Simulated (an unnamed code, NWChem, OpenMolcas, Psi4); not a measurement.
**Errors in the atomisation enthalpy at 298 K**

6 molecules; the atomisation enthalpy at 298 K in kJ/mol, computed less measured. Shapes, held fixed at every level: PBE0-D4/def2-TZVP. Flexible molecules stand in one conformer, not always the lowest. Thermal terms are harmonic and unscaled (B3LYP/6-31G*, PBE0-D4/def2-TZVP); the spin-orbit lowering of the free atoms is taken from their spectra. Programs: unnamed code, NWChem 7.3.0, OpenMolcas 26.06, Psi4 1.11. A level may come from different programs for different species; with the same settings they agree closely. Measured values: Active Thermochemical Tables, CRC Handbook of Chemistry and Physics.

Levels: A = BHLYP/6-31G* (spherical functions); B = CAM-B3LYP/6-31G* (spherical functions); C = HSE06/6-31G* (spherical functions); D = CCSD(T)/6-31G* (spherical functions).

| molecule | from tabulated heats | A | B | C | D |
| --- | --- | --- | --- | --- | --- |
| CH3 (SMILES [CH3]) | 1224 | -18 | +8 | -1 | -123 |
| C2H3BrO (acetyl bromide) | 2639 | -149 | -9 | +16 | -239 |
| C3H7Cl (1-chloropropane) | 3930 | -109 | +11 | +24 | -349 |
| C4H8O (butyraldehyde) | 5066 | -168 | +26 | +33 | -432 |
| C4H10S (diethyl sulfide) | 5408 | -156 | +6 | +23 | -499 |
| C4H11N (tert-butylamine) | 5859 | -180 | +12 | +3 | -567 |

Task: Which level does best on this set, which worst, and which err to one side?

Result: 
```json
{"level": "BHLYP/6-31G* (spherical functions)", "kind": "global hybrid", "mean error": "-130.0", "mean absolute error": "130.0", "worst case": "C4H11N"}
{"level": "CAM-B3LYP/6-31G* (spherical functions)", "kind": "range-separated hybrid", "mean error": "+9.0", "mean absolute error": "12.0", "worst case": "C4H8O"}
{"level": "HSE06/6-31G* (spherical functions)", "kind": "range-separated hybrid", "mean error": "+16.3", "mean absolute error": "16.7", "worst case": "C4H8O"}
{"level": "CCSD(T)/6-31G* (spherical functions)", "kind": "coupled cluster or CI", "mean error": "-368.2", "mean absolute error": "368.2", "worst case": "C4H11N"}
```

On this set CAM-B3LYP/6-31G* (spherical functions) has the smallest mean absolute error and CCSD(T)/6-31G* (spherical functions) the largest. BHLYP/6-31G* (spherical functions) is too low in 6 of 6; CAM-B3LYP/6-31G* (spherical functions) is too high in 5 of 6; HSE06/6-31G* (spherical functions) is too high in 5 of 6; CCSD(T)/6-31G* (spherical functions) is too low in 6 of 6. The heats of C2H3BrO, C3H7Cl come from older tables and can be uncertain by 10 kJ/mol or more. A functional in a double-zeta set wins here by errors that cancel. For BHLYP/6-31G* (spherical functions) and CCSD(T)/6-31G* (spherical functions) the error grows with the size of the molecule. Correlated wave functions converge slowly with the basis. Open shells run unrestricted. Relativity is left out for Br. Outer-core shells of Br are correlated, in sets that cover them unevenly. The set is small.

Run times: PBE0-D4/def2-TZVP vibrational analysis in the unnamed code (5 runs, 4 to 16 atoms), 3.1 s to 5.1 min each on 2 to 4 threads. Each time covers all that its run computed. Some hosts were shared with other jobs. The unnamed code was a development build.
